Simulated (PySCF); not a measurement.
Highest occupied level (eV) of eight silicon and germanium compounds: PBE beside r2SCAN, computed with PySCF for isolated molecules in the bases named; differences from unrounded values. The eight are the first of their class met in an unordered collection, after screening for sound electronic states; none was chosen by its value. Each molecule has one DFT geometry for both levels.

```
molecule                                                  basis  r2SCAN    PBE  difference
----------------------------------------------------  ---------  ------  -----  ----------
CH6ClNSi, SMILES C[SiH](N)Cl                          def2-TZVP   -6.71  -6.39        0.32
Ge(H)(F)2(Et) (C2H6F2Ge), SMILES C[CH2][GeH]([F])[F]  def2-TZVP   -7.86  -7.55        0.32
C3H12OSi2, SMILES C(CO[SiH2][SiH3])C                  def2-TZVP   -6.86  -6.54        0.33
C2H4FNOSi, SMILES F[Si@H](C)OC#N                      def2-TZVP   -7.64  -7.34        0.30
Si(OH)3(SH) (H₄O₃SSi), SMILES O[Si](O)(O)S            def2-TZVP   -6.62  -6.32        0.31
Si(Cl)(F)2(SMe) (CH3ClF2SSi), SMILES F[Si](F)(SC)Cl   def2-TZVP   -6.82  -6.53        0.28
C2H4ClFOSi, SMILES C[Si@@](F)(Cl)C=O                  def2-TZVP   -6.22  -5.93        0.29
C₂H₁₀ClNSi₂, SMILES C[Si@H](Cl)[C@H](N)[SiH3]         def2-TZVP   -5.68  -5.43        0.25
```

PBE lies below r2SCAN in 0 and above it in 8 of the eight; the mean signed difference is 0.30 and the largest 0.33 eV.
